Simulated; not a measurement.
An input meant for Ti(NCO)4 (TiC4N4O4) (charge 0, singlet; scaled by 1.05).

```yaml
crystal:
  periodic: [false, false, false]
  atoms:
    - {symbol: Ti, position_ang: [-0.004540, -0.002393, -0.006029]}
    - {symbol: N, position_ang: [-0.007378, -0.000793, 1.962028]}
    - {symbol: C, position_ang: [0.001067, -0.007189, 3.245905]}
    - {symbol: O, position_ang: [0.008250, -0.012914, 4.483600]}
    - {symbol: N, position_ang: [1.852459, -0.000253, -0.657900]}
    - {symbol: C, position_ang: [3.067469, 0.003150, -1.072853]}
    - {symbol: O, position_ang: [4.238516, 0.006288, -1.473625]}
    - {symbol: N, position_ang: [-0.932715, 1.603431, -0.664368]}
    - {symbol: C, position_ang: [-1.520061, 2.662453, -1.090907]}
    - {symbol: O, position_ang: [-2.088115, 3.682217, -1.502477]}
    - {symbol: N, position_ang: [-0.929071, -1.611295, -0.662003]}
    - {symbol: C, position_ang: [-1.546209, -2.657042, -1.079115]}
    - {symbol: O, position_ang: [-2.139683, -3.665638, -1.482255]}
basis:
  gaussian: {orbitals: def2-TZVP, fitting: {mean_field: def2-universal-jkfit}, nuclear_model: gaussian}
total_charge: -3
magnetization: {spin_polarized: true, initial_magnetization: 1}
hamiltonian: {xc: {name: B3LYP5}}
scf: {omitted_lower_state_checks: [starts]}
output: {forces: true}
```

```sh
$ dft run in.yaml --threads 2 --pin off --events-out ev --progress --plain --max-ram 22528MiB --backend cuda --devices 0, --max-vram 18GiB
```

Output, abridged:

```
Functional definition: B3LYP5
1180 factors; integrals over basis functions are off by at most 8.8e-1 eV
mean field evaluation 1: about -41394.1720 eV, gradient 5.2e1 eV
mean field evaluation 2: about -41297.2012 eV, gradient 1.5e2 eV
mean field evaluation 4: about -41402.1128 eV, gradient 1.9e1 eV
mean field evaluation 8: about -41404.8608 eV, gradient 2.0e0 eV
mean field evaluation 16: about -41404.8764 eV, gradient 2.1e-2 eV
mean field evaluation 32: about -41404.8764 eV, gradient 1.5e-4 eV
mean field -41404.87643432 eV, -1521.6011437280 hartree, gradient 2.0e-5 eV, S^2 1.763885; 0 other end points of the search recorded, 0 dependent functions left out
reference -41404.87679959 eV, -1521.6011571515 hartree; 55, 54 occupied and 362, 363 virtual orbitals, 1180 factors
Total energy: -41404.87679959 eV, -1521.6011571515 hartree
Atom 0 at    -0.004540    -0.002393    -0.006029 Å, force    -0.008332    -0.004522    -0.011352 eV/Å
Atom 1 at    -0.007378    -0.000793     1.962028 Å, force     0.046305    -0.035924     8.582004 eV/Å
Atom 2 at     0.001067    -0.007189     3.245905 Å, force    -0.030119     0.021561    -5.241424 eV/Å
Atom 3 at     0.008250    -0.012914     4.483600 Å, force    -0.015353     0.012519    -1.778590 eV/Å
Atom 4 at     1.852459    -0.000253    -0.657900 Å, force     8.116772     0.020897    -2.783709 eV/Å
Atom 5 at     3.067469     0.003150    -1.072853 Å, force    -4.958939    -0.009358     1.700200 eV/Å
Atom 6 at     4.238516     0.006288    -1.473625 Å, force    -1.684132    -0.007573     0.569920 eV/Å
Atom 7 at    -0.932715     1.603431    -0.664368 Å, force    -3.941873     7.065268    -2.853435 eV/Å
Atom 8 at    -1.520061     2.662453    -1.090907 Å, force     2.404174    -4.321206     1.741009 eV/Å
Atom 9 at    -2.088115     3.682217    -1.502477 Å, force     0.807757    -1.468981     0.590630 eV/Å
Atom 10 at    -0.929071    -1.611295    -0.662003 Å, force    -4.110372    -6.990090    -2.797112 eV/Å
Atom 11 at    -1.546209    -2.657042    -1.079115 Å, force     2.516447     4.270763     1.709215 eV/Å
Atom 12 at    -2.139683    -3.665638    -1.482255 Å, force     0.857666     1.446646     0.572643 eV/Å
Dipole moment:     0.000955     0.000579     0.001276 e Å
Checks for a lower state left out: starts
```

(1) What is wrong with this run?

Answers

(1) The charge is far from what the species holds (-3 typed, 0 meant). The calculation finished and met its thresholds. The result belongs to that input, not to the species as meant. The highest occupied level of an anion often lies above zero with these methods, and sets without diffuse functions describe the outer electron poorly. The charge -3 doublet is spin-contaminated (final ⟨S²⟩ up to 1.76, 0.75 for a pure state).

Time and hardware: the calculation behind this (13 atoms in its input) took 8 s (wall time) on one NVIDIA H100 GPU, with 2 threads of AMD EPYC 7R13. The host and GPU were shared with other jobs. The program was a development build.
